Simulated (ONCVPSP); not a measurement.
**Before and after: ONCV potential for uranium (U)**

```json
{
 "Element": "uranium (U)",
 "Generator": "ONCVPSP 4.0.1",
 "Type": "optimised norm-conserving Vanderbilt (ONCV)",
 "Functional": "LDA (Perdew-Zunger)",
 "Relativity": "scalar-relativistic",
 "Frozen core": "[Xe] 4f14 5d10",
 "Valence charge": "14",
 "Reference configuration": "5f3 6s2 6p6 6d1 7s2",
 "Partial waves": "6s+7s: rc 2.80 bohr, ncon 4, nbas 8, qcut 3.8 1/bohr, 3 projectors, debl 0.7 Ha; 6p: rc 2.95 bohr, ncon 4, nbas 7, qcut 3.8 1/bohr, 2 projectors, debl 2.5 Ha; 6d: rc 4.00 bohr, ncon 5, nbas 10, qcut 3.1 1/bohr, 2 projectors, debl 2.8 Ha; 5f: rc 1.95 bohr, ncon 5, nbas 9, qcut 9.6 1/bohr, 2 projectors, debl 3.3 Ha",
 "Local potential": "polynomial inside 1.90 bohr (lpopt 3, dvloc0 2 Ha)",
 "Core correction": "polynomial model core, fcfact 0.2"
}
```

Change: d: nbas 8.

Cutoffs: the cutoffs (Ha) at which the residual kinetic energy of the hardest occupied pseudo-wave falls to 1 and 0.1 mHa per electron; they do not see the model core or the augmentation charge, which bear on the density cutoff. Errors are all-electron minus pseudo energies relative to the spin-unpolarised reference configuration.

Task: What does the change do?

Result: The potential gets neither clearly harder nor softer (35 Ha and 39 Ha → 35 Ha and 39 Ha); the lowest positive-energy flag moves from d at 35.2 eV to d at 278.0 eV; of the 3 tests that both files solve, the error grows in 3 and shrinks in 0 by more than 15 % and 0.3 meV (median size 12.5 → 20.0 meV); neither file shows a bound ghost.

| quantity | base | changed |
| --- | --- | --- |
| cutoff, loose | 35 Ha | 35 Ha |
| cutoff, tight | 39 Ha | 39 Ha |
| loose cutoff by channel | s 4.5 Ha, p 4.8 Ha, d 3.8 Ha, f 35 Ha | s 4.5 Ha, p 4.8 Ha, d 4.0 Ha, f 35 Ha |
| bound ghosts | none | none |
| GHOST(+) flags under 300 eV | d at 35.2 eV | d at 278.0 eV |
| tests with a reliable result | 3 of 4 | 3 of 4 |
| error for 5f3 6s2 6p6 6d1 7s1, meV [ΔE 6.93 eV] | -3.7 | -5.4 |
| error for 5f3 6s2 6p6 6d1 7s0, meV [ΔE 19.28 eV] | -12 | -20 |
| error for 5f3 6s2 6p6 6d2 7s0, meV [ΔE 8.51 eV] | -18 | -22 |
| s: phases at 2.84 bohr within 0.05 rad from the reference energy up to (Ha; the scan ends near 5) | 2.6 | 2.6 |
| p: phases at 3.00 bohr within 0.05 rad from the reference energy up to (Ha; the scan ends near 5) | 3.3 | 3.3 |
| d: phases at 4.07 bohr within 0.05 rad from the reference energy up to (Ha; the scan ends near 5) | 0.2 | 0.4 |
| f: phases at 1.98 bohr within 0.05 rad from the reference energy up to (Ha; the scan ends near 5) | to the end of the scan | to the end of the scan |
| rms error of d²Exc/dni dnj with the model core, mHa | 1.44 | 1.43 |

The phases are scanned on a grid, which can step over a narrow ghost, so a range of agreement may be shorter than given.

Run times: of two timed runs behind this, the shorter needed 7.4 s of wall time and the longer 9.6 s, on one thread (processor not recorded).
